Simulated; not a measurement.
`[CH3][Ga]([F])[SeH]` + `CCO` → `CC[O][Ga]([CH3])[F]` + H₂Se  (ligand exchange at a Ga–Se bond)

Calculated with an electronic-structure code (gas phase, PBE0-D4/def2-TZVP geometries, no zero-point term in ΔE). CCSD(T)/CBS adds triple-zeta CCSD(T) − MP2 to the extrapolated MP2 energy (def2 sets, frozen cores). Functionals use def2-TZVPP. For Ga, Se outer-core shells are correlated without core-valence functions, which leaves a few kJ/mol of doubt a bond. Scalar relativity is left out up to krypton. One conformer a species, not always the lowest.

Question: Is it downhill or uphill in electronic energy at CCSD(T)/CBS, and by how much? (An estimate is asked.)

Answer: The calculation gave: Uphill: ΔE = +42.6 kJ/mol.

Question: What do these levels give: PBE-D4, PBE0-D4, ωB97X-V, ωB97M-V, B2PLYP, PBE, HF/def2-TZVPP, CCSD/def2-TZVPP, CCSD(T)/def2-TZVPP, HF/def2-QZVPP, MP2/def2-QZVPP, CCSD/CBS(def2)? (Estimate.)

Answer: the program gave: PBE-D4 47.7, PBE0-D4 51.3, ωB97X-V 39.9, ωB97M-V 43.2, B2PLYP 41.2, PBE 50.2, HF/def2-TZVPP 46.7, CCSD/def2-TZVPP 39.0, CCSD(T)/def2-TZVPP 38.1, HF/def2-QZVPP 45.1, MP2/def2-QZVPP 42.2, CCSD/CBS(def2) 43.5 kJ/mol.

Largest T1 diagnostic among the species: 0.013.

The D4 term adds −3.7 kJ/mol with B3LYP and −2.2 kJ/mol with PBE0; it sums over pairs of atoms, weighted by their polarisabilities, and B3LYP, whose exchange is more repulsive, gets the larger term. From PBE to PBE0 (25 % exact exchange), in def2-TZVPP and without D4, ΔE moves by +3.4 kJ/mol.

B3LYP here is the variant with VWN-RPA as its local correlation; programs differ in this.

Wall-clock times of runs on species here (3 to 14 atoms): PBE0-D4/def2-TZVPP single point (4 runs), 0.56 to 5.5 s each on 2 threads, plus one NVIDIA H100 GPU for one of the runs; PBE0-D4/def2-TZVP vibrational analysis (3 runs), 4.5 to 85 s each on 2 threads, plus one NVIDIA H100 GPU for one of the runs. The processor was AMD EPYC 7R13 (where recorded). Some hosts and some GPUs were shared, and the program was a development build.
